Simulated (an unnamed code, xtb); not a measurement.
## Ranking isomers of C5H6O2

11 gas-phase structures of C5H6O2, from a drawn sample of its isomers (lower ones may exist). Each was relaxed with GFN2-xTB; where two conformers were screened, the lower at r2SCAN-D4/def2-SVP//GFN2-xTB is listed:

A. `O=C(O)C=C1CC1`, a singlet
B. `O=C(O)[C@@H]1C=CC1`, a singlet
C. `C=C(C=O)CC=O`, a singlet
D. `C#CCCOC=O`, a singlet
E. `CO[C@@H]1C=CC1=O`, a singlet
F. `CC1=CO[C@@H]1C=O`, a singlet
G. `CCC#CC(=O)O`, a singlet
H. `C=C[C@@H]1COC1=O`, a singlet
I. `C#C[C@H](C)C(=O)O`, a singlet
J. `CC(=O)CC=C=O`, a singlet
K. `O=C[C@@H]1C=CCO1`, a singlet

Question: Which do you expect lowest at r2SCAN-D4/def2-SVP//GFN2-xTB, and how would the others follow?

Answer: Calculated order at r2SCAN-D4/def2-SVP//GFN2-xTB: J (0.0), B (2.4), A (4.0), H (6.0), C (6.3), G (8.5), I (12.6), K (13.1), D (24.5), E (30.4), F (31.0) kcal/mol. Less than 1 kcal/mol parts H and C; I and K; E and F, so the order within those pairs means little.

Energies above the lowest of each column, in kcal/mol; the last columns are at r2SCAN-D4/def2-SVP geometries and were run for some of them only (a dash: not run or not comparable):

```tsv
structure	GFN2-xTB	HF/STO-3G	r2SCAN-D4/def2-SVP//GFN2-xTB	r2SCAN-D4/def2-SVP	CCSD(T)/def2-SVP + ΔMP2/def2-TZVPP
J	3.3	19.2	0.0	0.0	0.4
B	0.0	15.8	2.4	3.0	0.0
A	2.8	29.2	4.0	4.7	6.6
H	1.5	4.3	6.0	4.4	0.7
C	19.0	26.6	6.3	6.8	2.9
G	5.6	21.6	8.5	9.3	–
I	9.1	27.6	12.6	–	–
K	6.3	0.0	13.1	–	–
D	17.0	31.5	24.5	–	–
E	24.4	23.7	30.4	–	–
F	22.4	26.0	31.0	–	–
```

CCSD(T)/def2-SVP + ΔMP2/def2-TZVPP puts B lowest of those it was run on, with H and J within 1 kcal/mol; HF/STO-3G picks K. CCSD(T)/def2-SVP + ΔMP2/def2-TZVPP orders those it was run on as B (0.0), J (0.4), H (0.7), C (2.9), A (6.6) kcal/mol. Less than 1 kcal/mol parts B and J; J and H, so the order within those pairs means little. Flexible structures stand in one conformer each, not always the lowest. Frequencies (GFN2-xTB) were run for A, B, C, H, J alone. The ΔMP2 step shifts differences by up to 3.5 kcal/mol, which makes them less sure. ΔMP2 is the change of the MP2 energy from the smaller to the larger basis.

Over these structures GFN2-xTB departs from r2SCAN-D4/def2-SVP//GFN2-xTB by 4.1 kcal/mol on average once a common shift is removed. The r2SCAN-D4/def2-SVP//GFN2-xTB energy: about 2.7 s on a shared host (unnamed code, xtb 6.7.1).

Hardware for the timed runs behind this: 2 threads of Intel Xeon at 2.7 GHz. The machines were shared with other jobs. The unnamed code was a development build.
